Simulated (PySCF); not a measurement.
Changes within a family of molecules, several properties at once.

PySCF, CAM-B3LYP/def2-SVPD, density fitting, gas phase; each molecule at its own GFN2-xTB geometry, one conformer. Singlet excitations by full TDDFT with frozen cores and triplets by Tamm–Dancoff TDDFT. 

Torsions of the conformers computed, which needn't be the lowest (atom-mapped SMILES):
- `[O:1]=[CH:2][NH:3][C@H:4]1[CH:5]=[CH:6][CH2:7]1`: O1–C2–N3–C4 1°, C2–N3–C4–C5 135°
- `[CH2:1]=[N:2][C@@H:3]1[CH:4]=[CH:5][C@H:6]1[NH:7][CH:8]=[O:9]`: C1–N2–C3–C4 134°, C5–C6–N7–C8 -158°, C6–N7–C8–O9 3°
- `[O:1]=[CH:2][NH:3][C@@H:4]1[CH:5]=[CH:6][C@@H:7]1[CH:8]=[O:9]`: O1–C2–N3–C4 5°, C2–N3–C4–C5 -135°, C6–C7–C8–O9 -76°
- `[O:1]=[CH:2][NH:3][C@@H:4]1[CH:5]=[CH:6][C@H:7]1[F:8]`: O1–C2–N3–C4 1°, C2–N3–C4–C5 -132°
- `[CH:1]#[C:2][C@@H:3]1[CH:4]=[CH:5][C@@H:6]1[NH:7][CH:8]=[O:9]`: C5–C6–N7–C8 135°, C6–N7–C8–O9 -4°
- `[N:1]#[C:2][C@@H:3]1[CH:4]=[CH:5][C@H:6]1[NH:7][CH:8]=[O:9]`: C5–C6–N7–C8 -136°, C6–N7–C8–O9 0°

Reference: `O=CN[C@H]1C=CC1`, with HOMO energy -8.68 eV, LUMO energy 0.94 eV, lowest singlet excitation 5.78 eV, lowest triplet excitation 4.35 eV, mean polarisability 68.0 au and dipole moment 4.05 D.

Changes against it:

```tsv
molecule	change	Δ HOMO energy (eV)	Δ LUMO energy (eV)	Δ lowest singlet excitation (eV)	Δ lowest triplet excitation (eV)	Δ mean polarisability (au)	Δ dipole moment (D)
O=CN[C@@H]1C=C[C@H]1F	H on C → F	-0.44	-0.53	-0.03	+0.05	+0.3	+0.96
C#C[C@@H]1C=C[C@@H]1NC=O	H on C → ethynyl	-0.12	-0.16	-0.01	+0.05	+19.4	-0.31
N#C[C@@H]1C=C[C@H]1NC=O	H on C → CN	-0.65	-0.70	-0.05	+0.05	+12.9	+2.73
```

Rows whose labels were lost:

```csv
row,Δ HOMO energy (eV),Δ LUMO energy (eV),Δ lowest singlet excitation (eV),Δ lowest triplet excitation (eV),Δ mean polarisability (au),Δ dipole moment (D)
P,+0.42,-0.39,-1.06,-0.36,+17.1,-0.68
Q,-0.12,-1.25,-1.55,-0.68,+12.5,-0.22
```

Task: Which row belongs to which of `C=N[C@@H]1C=C[C@H]1NC=O` (H on C → N=CH2) and `O=CN[C@@H]1C=C[C@@H]1C=O` (H on C → CHO)?

Result: P = `C=N[C@@H]1C=C[C@H]1NC=O` and Q = `O=CN[C@@H]1C=C[C@@H]1C=O`. P and Q are told apart most clearly by the LUMO energy (-0.39 against -1.25 eV).

Timing: 6 timed runs behind this (TDDFT CAM-B3LYP/def2-SVPD; inputs of 14 to 17 atoms) took 61 s to 1.7 min of wall time each (median 76 s), on one thread of various Arm Neoverse and Intel Xeon processors. The hosts were shared with other jobs.
